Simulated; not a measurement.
Reactions of `NC(O)N[SiH3]`.

Program: an electronic-structure code. Geometries: PBE0-D4/def2-TZVP. ΔE: electronic, gas phase. CBS: MP2 limit from def2 TZ/QZ plus the TZ coupled-cluster correction, frozen cores. This one scheme is used for every species. def2 core potentials past Kr. For Ge, Sb outer-core shells are correlated without core-valence functions, which leaves a few kJ/mol of doubt a bond. Scalar relativity is left out up to krypton. One conformer a species, not always the lowest.

```
                                                            reaction  HF/CBS(def2) (eV)  CCSD/CBS(def2) (eV)
                `NC(O)N[SiH3]` + propene → `C=C(C)[SiH3]` + `NC(N)O`               0.63                 0.53
      `NC(O)N[SiH3]` + `[NH2][GeH3]` → `[SiH3][NH][GeH3]` + `NC(N)O`              -0.13                -0.10
               `NC(O)N[SiH3]` + silanol → `NC(O)O[SiH3]` + `N[SiH3]`              -0.14                -0.04
                                   `NC(O)N[SiH3]` → `NC(N)(O)[SiH3]`               1.05                 0.85
`NC(O)N[SiH3]` + `[NH2][SbH][OH]` → `[OH][SbH][NH][SiH3]` + `NC(N)O`              -0.15                -0.16
```

(1) Give the CCSD(T)/CBS values in the same order. (Estimate.)

Largest T1 diagnostic: 0.014, for `[NH2][SbH][OH]`.

## Answers

(1) The program gave: 0.51, -0.10, -0.03, 0.81, -0.17 eV.

Wall times of runs on species here (6 to 13 atoms): PBE0-D4/def2-TZVP relaxation (12 runs), 4 to 55 s each; PBE0-D4/def2-TZVP vibrational analysis (9 runs), 15 s to 3.2 min each. They ran on 2 to 4 threads of various AMD EPYC, Arm Neoverse and Intel Xeon processors (where recorded). Some hosts were shared with other jobs. The program was a development build.
